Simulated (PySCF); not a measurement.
## Computed structure and properties of Th(NH2)4

System: Th(NH2)4 (singlet); start: displaced along the imaginary mode (S4). Method: PySCF 2.14.0, RKS PBE0, Th Stuttgart RSC 1997 with ECP60, N def2-SVP, H def2-SVP; non-relativistic Hamiltonian with scalar-relativistic core potentials where named; density fitting; no spin-orbit coupling.

Input of the relaxation:

```python
mol = gto.M(atom='''
Th    -0.00000    -0.00000    -0.00000
N      1.18849     1.37692     1.36581
H      1.74293     1.04802     2.19584
H      1.33692     2.40973     1.24654
N     -1.18849    -1.36581     1.37692
H     -1.33692    -1.24654     2.40973
H     -1.74293    -2.19584     1.04802
N      1.18849    -1.37692    -1.36581
H      1.33692    -2.40973    -1.24654
H      1.74293    -1.04802    -2.19584
N     -1.18849     1.36581    -1.37692
H     -1.74293     2.19584    -1.04802
H     -1.33692     1.24654    -2.40973''',
    basis={'Th': 'Stuttgart RSC 1997', 'N': 'def2-SVP', 'H': 'def2-SVP'},
    ecp={'Th': 'Stuttgart RSC 1997'},
    charge=0, spin=0)
mf = dft.RKS(mol, xc='PBE0')
mf.grids.atom_grid = (50, 194)  # f atoms: unpruned, at least (60, 302)
mf = mf.density_fit()  # fitting sets: Th AutoAux, N def2-universal-JKFIT, H def2-universal-JKFIT
mf.conv_tol = 1e-08; mf.max_cycle = 55
mf.kernel(dm0)  # dm0: converged density of the start geometry
# quasi-Newton relaxation in Cartesian coordinates to a largest gradient under 0.00045 Eh/bohr, steps kept in the point group
```

Run from Python with OMP_NUM_THREADS=4; the lines above give its settings. Where DIIS fails, smearing, a level shift and second-order steps follow.
It took 2.3 min on 4 threads of Arm Neoverse V2, with other jobs on the host, from the converged density of the start.

Course of the relaxation:

```json
{"step": "0", "energy above end (eV)": "0.2197", "largest force component within the symmetry (eV/Å)": "1.231"}
{"step": "1", "energy above end (eV)": "0.0436", "largest force component within the symmetry (eV/Å)": "0.102"}
{"step": "2", "energy above end (eV)": "0.0393", "largest force component within the symmetry (eV/Å)": "0.031"}
{"step": "3", "energy above end (eV)": "0.0327", "largest force component within the symmetry (eV/Å)": "0.300"}
{"step": "4", "energy above end (eV)": "0.0275", "largest force component within the symmetry (eV/Å)": "0.108"}
{"step": "5", "energy above end (eV)": "0.0222", "largest force component within the symmetry (eV/Å)": "0.092"}
{"step": "6", "energy above end (eV)": "0.0182", "largest force component within the symmetry (eV/Å)": "0.339"}
{"step": "7", "energy above end (eV)": "0.0106", "largest force component within the symmetry (eV/Å)": "0.037"}
{"step": "13", "energy above end (eV)": "0.0007", "largest force component within the symmetry (eV/Å)": "0.020"}
{"step": "14", "energy above end (eV)": "0.0005", "largest force component within the symmetry (eV/Å)": "0.010"}
{"step": "15", "energy above end (eV)": "0.0003", "largest force component within the symmetry (eV/Å)": "0.010"}
{"step": "16", "energy above end (eV)": "0.0001", "largest force component within the symmetry (eV/Å)": "0.016"}
{"step": "17", "energy above end (eV)": "0.0001", "largest force component within the symmetry (eV/Å)": "0.029"}
{"step": "18", "energy above end (eV)": "0.0000", "largest force component within the symmetry (eV/Å)": "0.019"}
```
(The steps between are left out.)

Relaxed geometry (S4):

```xyz
13

Th    0.0001    0.0000    0.0000
N     1.2932    1.3424    1.2970
H     2.1242    1.0608    1.8170
H     1.2057    2.3517    1.4176
N    -1.2929   -1.2971    1.3424
H    -1.2058   -1.4174    2.3516
H    -2.1244   -1.8167    1.0608
N     1.2932   -1.3424   -1.2970
H     1.2057   -2.3517   -1.4176
H     2.1242   -1.0608   -1.8170
N    -1.2929    1.2971   -1.3424
H    -2.1244    1.8167   -1.0608
H    -1.2058    1.4174   -2.3516
```

```tsv
contact	Å
Th1–N2 (NH2)	2.271
Th1–N5 (NH2)	2.271
Th1–N8 (NH2)	2.271
Th1–N11 (NH2)	2.271
```

On the finer grid (75, 302):

The HOMO is -6.41 eV, the LUMO is -0.72 eV and the dipole about the centre of mass is 0.00 D. The set of Mulliken populations of Th1 outside the core potential is s 4.21, p 12.14, d 11.86, f 0.79 and the D3(BJ) dispersion energy (not in the energies) is -0.234 eV.

```csv
atom,Mulliken (e),Löwdin (e),spin (e)
Th1,0.99,-0.60,0.00
N2,-0.53,-0.06,0.00
H3,0.14,0.10,0.00
H4,0.14,0.10,0.00
N5,-0.53,-0.06,0.00
H6,0.14,0.10,0.00
H7,0.14,0.10,0.00
N8,-0.53,-0.06,0.00
H9,0.14,0.10,0.00
H10,0.14,0.10,0.00
N11,-0.53,-0.06,0.00
H12,0.14,0.10,0.00
H13,0.14,0.10,0.00
```

On the grid (50, 194), as all that follows. Harmonic modes: a minimum within the noise of the softest modes; lowest 36 cm⁻¹ (negative: unstable), highest 3627 cm⁻¹, zero-point energy 2.559 eV.

Taking off one NH2 (charge -1, singlet; the rest: singlet) in vacuum, both parts rigid, costs 10.63 eV; the small basis without counterpoise inflates it. Most of it is the attraction of opposite charges; other ways to part are cheaper, and one spin state was tried for the rest.

Rigid scan of NH2 along the line from its metal:

| distance to N2 (Å) | energy (eV) |
| --- | --- |
| 1.97 | 0.988 |
| 2.07 | 0.386 |
| 2.17 | 0.085 |
| 2.27 | 0.000 |
| 2.37 | 0.065 |
| 2.47 | 0.231 |
| 2.67 | 0.740 |
| 2.97 | 1.668 |
| 3.37 | 2.862 |
| 3.87 | 4.079 |

One start shape was tried, so this needn't be the lowest isomer.
